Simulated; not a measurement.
Reactions of B2ClH4NO, SMILES `BOB(N)Cl`.

Isolated molecules relaxed with PBE0-D4/def2-TZVP; ΔE leaves out vibrations. CCSD(T)/CBS is the MP2 limit (def2-TZVPP, def2-QZVPP) plus CCSD(T) − MP2 in def2-TZVPP, frozen cores. This one scheme is used for every species, atoms too. No spin–orbit coupling; open shells (•) take unrestricted orbitals. Spin–orbit coupling would lower the free atoms: a little for B, Cl, O. One conformer a species, not always the lowest. Close contacts that the SMILES don't draw, and that count in the energies: S···B 2.14 Å in `BCSBO`.

(1) Order these by ΔE at CCSD(T)/CBS, lowest first. (An estimate is asked.)
A. `BOB(N)Cl` + silanol → `BO[SiH3]` + `NB(O)Cl`
B. `BOB(N)Cl` + `B[SiH2]CF` → `NB(Cl)CF` + `BO[SiH2]B`
C. `BOB(N)Cl` + `[SiH3]N=C1CC1` → `BN=C1CC1` + `NB(Cl)O[SiH3]`
D. `BOB(N)Cl` → `N[B]Cl`• + `B[O]`•
E. `BOB(N)Cl` → 2 B• + Cl• + 4 H• + N• + O•
F. `BOB(N)Cl` + `CSBO` → `BCSBO` + `NB(O)Cl`

Largest T1 diagnostic: 0.040, for `B[O]`•, so its coupled-cluster energy is less sure.

Results:

(1) C (-0.41 eV), A (-0.19 eV), B (0.00 eV), F (+0.92 eV), D (+5.65 eV), E (+37.15 eV).

Wall-clock times of runs on species here (4 to 12 atoms): PBE0-D4/def2-TZVPP single point (14 runs), 0.7 to 4.2 s each; PBE0-D4/def2-TZVP vibrational analysis (12 runs), 8.5 s to 4.4 min each. They ran on 2 to 4 threads of various Arm Neoverse and Intel Xeon processors (where recorded). Some hosts were shared, and the program was a development build.
